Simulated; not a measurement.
The numbers below are computed, except where a source is named.
The mean radii <r> (bohr) of the occupied orbitals of an atom or ion are listed with their occupations. Code: a radial shooting solver on a logarithmic mesh with Libxc functionals. Model: Dirac Kohn-Sham, PBE, spin-unpolarised, spherical densities, finite nucleus; Fermi nuclear charge, rms radius of each element as measured or else 0.836 A^(1/3) + 0.57 fm.

orbital  occ.      <r>
1s1/2       2  0.01162
2s1/2       2  0.04785
2p1/2       2  0.03805
2p3/2       4  0.04974
3s1/2       2   0.1253
3p1/2       2   0.1168
3p3/2       4   0.1377
3d3/2       4   0.1180
3d5/2       6   0.1239
4s1/2       2   0.2694
4p1/2       2   0.2659
4p3/2       4   0.3049
4d3/2       4   0.2977
4d5/2       6   0.3086
4f5/2       6   0.2894
4f7/2       8   0.2945
5s1/2       2   0.5342
5p1/2       2   0.5454
5p3/2       4   0.6140
5d3/2       4   0.6458
5d5/2       6   0.6646
6s1/2       1   0.9608

Name the element and its charge. Open shells, if any, fill j = l - 1/2 first.

Answer. Z = 102, nobelium, charge +23: No23+ in [Xe] 4f14 5d10 6s1. The 1s radius gives Z: for a bare nucleus <r> = (2 gamma + 1)/(2Z) with gamma = sqrt(1 - (Z/c)^2), 0.01145 bohr for Z = 102, and screening makes it slightly larger (0.01162 here). The occupations add up to 79, and the charge is Z minus that.

Timing: the calculation behind this needed 0.17 s of wall time on one thread (processor not recorded).
